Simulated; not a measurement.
All-electron atom: Rf II in [Rn] 5f14 6d1 7s2.

Calculated with a radial shooting solver on a logarithmic mesh with Libxc functionals: scalar-relativistic Kohn-Sham, PBE, spin-polarised, spherical densities, finite nucleus; open shells are filled with parallel spins first (spin-orbit coupling, left out, can overturn this in heavy ions); Fermi nuclear charge, rms radius 5.95 fm (estimated from 0.836 A^(1/3) + 0.57 fm).

Energy parts (hartree):
| part | energy |
|---|---|
| total | -38460.6886 |
| kinetic | 48102.4437 |
| electron-nucleus | -99971.3828 |
| Hartree | 14000.6015 |
| exchange-correlation | -592.3511 |

Orbitals (lengths in bohr, moments of r in powers of bohr; r(max) is where P^2 peaks):
orbital,occ.,eigenvalue (hartree),<r^2>,<r>,r(max)
1s down,1,-5793.666,0.0001812,0.01124,0.006353
1s up,1,-5793.666,0.0001812,0.01124,0.006353
2s up,1,-1138.771,0.002660,0.04712,0.03947
2s down,1,-1138.770,0.002660,0.04712,0.03947
2p up,3,-897.4345,0.002577,0.04576,0.03521
2p down,3,-897.4340,0.002577,0.04576,0.03521
3s up,1,-298.6431,0.01713,0.1222,0.1129
3s down,1,-298.6430,0.01713,0.1222,0.1129
3p up,3,-233.4210,0.01949,0.1295,0.1190
3p down,3,-233.4210,0.01949,0.1295,0.1190
3d up,5,-187.3390,0.01645,0.1187,0.09804
3d down,5,-187.3387,0.01645,0.1187,0.09804
4s up,1,-81.60407,0.07716,0.2615,0.2503
4s down,1,-81.60369,0.07716,0.2615,0.2503
4p up,3,-60.41805,0.09384,0.2876,0.2739
4p down,3,-60.41770,0.09384,0.2876,0.2739
4d up,5,-42.85230,0.1013,0.2969,0.2764
4d down,5,-42.85187,0.1012,0.2969,0.2764
4f up,7,-25.55533,0.09405,0.2850,0.2350
4f down,7,-25.55496,0.09405,0.2850,0.2350
5s up,1,-19.55134,0.3085,0.5253,0.5051
5s down,1,-19.55043,0.3085,0.5253,0.5051
5p up,3,-12.67408,0.4037,0.5998,0.5695
5p down,3,-12.67340,0.4037,0.5998,0.5695
5d up,5,-6.53817,0.5374,0.6881,0.6317
5d down,5,-6.53757,0.5373,0.6881,0.6317
6s up,1,-3.14790,1.455,1.141,1.046
6s down,1,-3.14116,1.450,1.139,1.046
6p up,3,-1.54017,2.385,1.455,1.282
6p down,3,-1.52555,2.370,1.450,1.279
5f up,7,-0.95376,1.067,0.9410,0.7415
5f down,7,-0.94998,1.059,0.9380,0.7413
7s up,1,-0.46740,10.20,3.016,2.644
7s down,1,-0.44714,10.42,3.046,2.656
6d up,1,-0.35502,6.995,2.439,1.881
6d down,0,-0.33329,7.150,2.460,1.875

The highest occupied level is 6d up at -9.660 eV. Spin moment in Bohr magnetons: 1. The density falls to 0.001 e/bohr^3 at r = 4.56 bohr. The electron density at the nucleus is 1.951e+07 e/bohr^3 (large components only). The spin density at the nucleus is -4.22 e/bohr^3 (1s 0.02, 2s -0.86, 3s 0.39, 4s 0.41, 5s 0.46, 6s -22.07, 7s 17.43).

Run on one thread of a shared host, so times are rough (Intel(R) Xeon(R) Platinum 8259CL CPU @ 2.50GHz): 0.98 s of CPU time, 0.98 s wall, 16 iterations on 2398 mesh points.
